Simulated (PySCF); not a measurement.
## Heteronuclear NMR

Structure with atom numbers: `[CH3:1][SiH2:2][O:3][CH2:4]/[CH:5]=[CH:6]/[CH2:7][C:8]#[N:9]`; H(Xn) means a hydrogen on atom n.

[PySCF 2.14: GIAO PBE0/pcSseg-1 shieldings; geometry from GFN2-xTB; averaged over atoms made equivalent by symmetry, fast rotation or ring inversion; single conformer; no solvent model; non-relativistic]

Q: Where does 29Si resonate?

A: 
| atoms | environment | σ (ppm) | δ (ppm) |
| --- | --- | --- | --- |
| Si2 | silicon bonded to C, O, 2 H | 367.0 | -21.7 |

Shieldings were converted by a linear fit to measured shifts: 29Si: δ = 279.94 − 0.822σ (rms 8.9 ppm, 72 shifts, 25.8 ppm with the 6 outliers that the fit left out vs TMS, solution or neat liquid). A few per cent of atoms miss by over 2 rms, more outside the fitted compound classes.

On a 500 MHz spectrometer 29Si resonates near 99.3 MHz, so 1 ppm is 99.3 Hz.

Q: Predict the 15N NMR data.

A: 
| atoms | environment | σ (ppm) | δ (ppm) |
| --- | --- | --- | --- |
| N9 | nitrile nitrogen | -32.8 | -117.8 |

Shieldings were converted by a linear fit to measured shifts: 15N: δ = -148.07 − 0.921σ (rms 6.3 ppm, 71 shifts vs CH3NO2, solution or neat liquid). A few per cent of atoms miss by over 2 rms, more outside the fitted compound classes.

On a 600 MHz spectrometer 15N resonates near 60.8 MHz, so 1 ppm is 60.8 Hz.

Q: Where does 17O resonate?

A: 
```json
{"atoms": "O3", "environment": "oxygen bonded to C, Si", "σ (ppm)": "307.4", "δ (ppm)": "-13.3"}
```

Shieldings were converted by a linear fit to measured shifts: 17O (scatter 10.7 ppm rms, 12.2 ppm with the 3 outliers that the fit left out vs liquid water, solution or neat liquid). Occasional misses reach two or three times the rms, and more in compound classes unlike the fitted ones.

On a 600 MHz spectrometer 17O resonates near 81.3 MHz, so 1 ppm is 81.3 Hz.

The PBE0/pcSseg-1 NMR shielding run behind this (20 atoms in its input) needed 23 s on one thread of AMD EPYC 9B45, with a peak memory of 0.95 GiB. The host was shared with other jobs.
